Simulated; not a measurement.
One change: `C#[C][Ti]([C]#C)([C]#C)[C]#C` becomes `C#[C][Hf]([C]#C)([C]#C)[C]#C`.

PBE0-D4/def2-TZVP geometries, multiplicity 1.

Elements past krypton have def2 core potentials. Scalar relativity is left out up to krypton.

```json
{"property": "HOMO–LUMO gap (ωB97M-V/def2-TZVPP) / eV", "`C#[C][Ti]([C]#C)([C]#C)[C]#C`": "9.07"}
{"property": "HOMO energy (ωB97M-V/def2-TZVPP) / eV", "`C#[C][Ti]([C]#C)([C]#C)[C]#C`": "-10.34"}
{"property": "size of the dipole moment (ωB97M-V/def2-TZVPP) / D", "`C#[C][Ti]([C]#C)([C]#C)[C]#C`": "0.00"}
{"property": "LUMO energy (PBE/def2-TZVPP) / eV", "`C#[C][Ti]([C]#C)([C]#C)[C]#C`": "-4.12"}
{"property": "size of the dipole moment (PBE/def2-TZVPP) / D", "`C#[C][Ti]([C]#C)([C]#C)[C]#C`": "0.00"}
{"property": "HOMO energy (PBE/def2-TZVPP) / eV", "`C#[C][Ti]([C]#C)([C]#C)[C]#C`": "-7.01"}
```

Task: What does the change do to each property? (Estimate.)

Result: The calculation gave: 
```json
{"property": "HOMO–LUMO gap (ωB97M-V/def2-TZVPP) / eV", "`C#[C][Hf]([C]#C)([C]#C)[C]#C`": "9.97", "shift": "0.90"}
{"property": "HOMO energy (ωB97M-V/def2-TZVPP) / eV", "`C#[C][Hf]([C]#C)([C]#C)[C]#C`": "-10.37", "shift": "-0.03"}
{"property": "size of the dipole moment (ωB97M-V/def2-TZVPP) / D", "`C#[C][Hf]([C]#C)([C]#C)[C]#C`": "0.00", "shift": "0.00"}
{"property": "LUMO energy (PBE/def2-TZVPP) / eV", "`C#[C][Hf]([C]#C)([C]#C)[C]#C`": "-3.18", "shift": "0.94"}
{"property": "size of the dipole moment (PBE/def2-TZVPP) / D", "`C#[C][Hf]([C]#C)([C]#C)[C]#C`": "0.00", "shift": "0.00"}
{"property": "HOMO energy (PBE/def2-TZVPP) / eV", "`C#[C][Hf]([C]#C)([C]#C)[C]#C`": "-7.00", "shift": "0.01"}
```

Wall-clock times of runs on species here (13 atoms): PBE0-D4/def2-TZVPP single point (2 runs), 5 to 6 s each; B97M-V/def2-TZVPP single point (2 runs), 8 to 9.5 s each; wB97M-V/def2-TZVPP single point (2 runs), 13 to 15 s each; PBE0-D4/def2-TZVP relaxation (2 runs), 33 to 36 s each; PBE0-D4/def2-TZVP vibrational analysis (2 runs), 2.2 to 4.4 min each. They ran on one NVIDIA H100 GPU, with 2 threads of AMD EPYC 7R13. The hosts and some GPUs were shared with other jobs. The program was a development build.
